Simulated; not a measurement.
`FC#C[TeH]` + H₂S → `SC#C[TeH]` + H–F at 400 K and 1 bar (substitution at a C–F bond).

Calculated with an electronic-structure code (gas phase, PBE0-D4/def2-TZVP geometries, no zero-point term in ΔE). CCSD(T)/CBS adds triple-zeta CCSD(T) − MP2 to the extrapolated MP2 energy (def2 sets, frozen cores). This one scheme is used for every species. def2 core potentials past Kr. For Te outer-core shells are correlated without core-valence functions, which leaves a few kJ/mol of doubt a bond. One conformer a species, not always the lowest.

```json
{"species": "`FC#C[TeH]`", "CCSD(T)/CBS energy (Eh)": "-444.10206", "H − E (kJ/mol)": "71.1", "S (J/(mol·K))": "333.7"}
{"species": "H₂S", "CCSD(T)/CBS energy (Eh)": "-398.97279", "H − E (kJ/mol)": "53.4", "S (J/(mol·K))": "215.9"}
{"species": "`SC#C[TeH]`", "CCSD(T)/CBS energy (Eh)": "-742.72190", "H − E (kJ/mol)": "93.5", "S (J/(mol·K))": "358.7"}
{"species": "H–F", "CCSD(T)/CBS energy (Eh)": "-100.39570", "H − E (kJ/mol)": "36.5", "S (J/(mol·K))": "182.2"}
```

H − E and S are ideal-gas, rigid-rotor, harmonic terms from PBE0-D4/def2-TZVP, for one conformer and one mirror image of each species. 1 Eh = 2625.50 kJ/mol, R = 8.31446 J/(mol·K).

**Question.** By hand: ΔE, ΔH, ΔS and ΔG.

**Answer.** ΔE = (-742.72190) + (-100.39570) − (-444.10206) − (-398.97279) = -0.04275 Eh = -112.2 kJ/mol. Δ(H − E) = 93.5 + 36.5 − 71.1 − 53.4 = 5.5, so ΔH = -106.7 kJ/mol. ΔS = 358.7 + 182.2 − 333.7 − 215.9 = -8.7 J/(mol·K). ΔG = -106.7 − 400 × (-8.7)/1000 = -103.2 kJ/mol.

**Question.** By hand: the equilibrium constant, and the temperature at which ΔG would vanish if ΔH and ΔS stayed fixed.

**Answer.** log₁₀ K = −ΔG/(RT ln 10) = 13.5. ΔG = 0 at ΔH/ΔS = 12264 K, far beyond where these terms or the molecules hold.

The number of gas molecules stays the same, so ΔS is small and ΔH decides. A doubt of 5 kJ/mol in ΔE shifts log₁₀ K by 0.7 here. Other conformers and mirror images would add mixing entropy, several J/(mol·K) or more a flexible species. These are equilibria of isolated gas molecules and say nothing of rates. Largest T1 diagnostic: 0.013 (customary marks: 0.02 for closed shells, 0.045 for open ones).

Wall times of runs on species here (2 to 6 atoms): PBE0-D4/def2-TZVP relaxation (4 runs), 0.6 to 34 s each; PBE0-D4/def2-TZVP vibrational analysis (4 runs), 1.2 s to 1.8 min each. They ran on 2 threads of Arm Neoverse V1 (where recorded). Some hosts were shared with other jobs. The program was a development build.
